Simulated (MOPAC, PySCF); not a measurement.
Ligand exchange on a metal centre used in film growth or etching (W Cl-CH3). Gas-phase values, no solvent. One relaxed conformer stands for each flexible species; it need not be the lowest.

Quantity: redistribution energy (mixed species minus the weighted end members), in kcal/mol. Semi-empirical values (MOPAC) are differences of heats of formation.

Level 1: TPSSh-D3(BJ)/def2-TZVP // PBE-D3(BJ)/def2-SVP (PySCF)
Level 2: B3LYP/6-31G* (LANL2DZ on W) // PBE-D3(BJ)/def2-SVP (PySCF)
Level 3: PBE/6-31G* (LANL2DZ on W) // PBE-D3(BJ)/def2-SVP (PySCF)
Level 4: PM6 // PBE-D3(BJ)/def2-SVP (MOPAC)

```
species                                    level 1  level 2  level 3  level 4
-----------------------------------------  -------  -------  -------  -------
2 of 6 Cl replaced by CH3: [W(Cl)4(CH3)2]    -5.24    -9.74    -5.86     3.19
1 of 6 Cl replaced by CH3: [W(Cl)5(CH3)]      0.82    -2.48    -0.41      ___
5 of 6 Cl replaced by CH3: [W(Cl)(CH3)5]     -7.87      ___      ___    -0.98
3 of 6 Cl replaced by CH3: [W(Cl)3(CH3)3]    -9.22      ___    -9.24     7.15
```

Question: Fill in the missing entries.

Answer: 
- 1 of 6 Cl replaced by CH3: [W(Cl)5(CH3)], level 4: -2.36
- 5 of 6 Cl replaced by CH3: [W(Cl)(CH3)5], level 2: -10.5
- 5 of 6 Cl replaced by CH3: [W(Cl)(CH3)5], level 3: -8.27
- 3 of 6 Cl replaced by CH3: [W(Cl)3(CH3)3], level 2: -13.4
